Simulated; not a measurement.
Basis sets compared for Ag(IH)(SiH3) (C₃H₇AgN₂Si). The state is a singlet with charge 0. Geometry PBE-D4/def2-SVP. The program on 4 threads of Arm Neoverse V1 on a shared host; times are rough, and most runs start from earlier orbitals.

```xyz
14

Ag    1.479    0.017    0.109
C    -0.650    0.003   -0.047
C    -2.870   -0.394    0.365
C    -2.793    0.354   -0.782
N    -1.561   -0.586    0.778
N    -1.441    0.574   -0.999
Si    3.890    0.023    0.286
H    -1.279   -1.108    1.609
H    -3.735   -0.794    0.902
H    -3.578    0.736   -1.442
H    -1.051    1.103   -1.779
H     4.429    0.140    1.702
H     4.587    1.154   -0.452
H     4.575   -1.223   -0.250
```

In the def2 sets Ag takes a core potential; there is no spin–orbit coupling. No other spin state of charge 0 was run. Another isomer (singlet) lies 0.06 eV lower at PBE-D4/def2-SVP; other spin states weren't run for this one.

Binding counts from free atoms (Ag doublet, C triplet, N quartet, Si triplet, H doublet) in the same basis, without a counterpoise term.

```
           level  functions  energy (Eh)  HOMO (eV)  LUMO (eV)  binding per atom (eV)  wall time
 PBE-D4/def2-SVP        154    -663.8271      -4.54      -1.53                   4.04        2 s
PBE0-D4/def2-SVP        154    -663.8472      -5.43      -0.63                   3.93      2.9 s
```

Estimate the rows for PBE-D4/def2-TZVP (with forces), PBE0-D4/def2-TZVP.


```
                         level  functions  energy (Eh)  HOMO (eV)  LUMO (eV)  binding per atom (eV)  wall time
PBE-D4/def2-TZVP (with forces)        274    -664.2117      -4.66      -1.64                   4.00      4.1 s
             PBE0-D4/def2-TZVP        274    -664.2265      -5.51      -0.71                   3.89      6.5 s
```
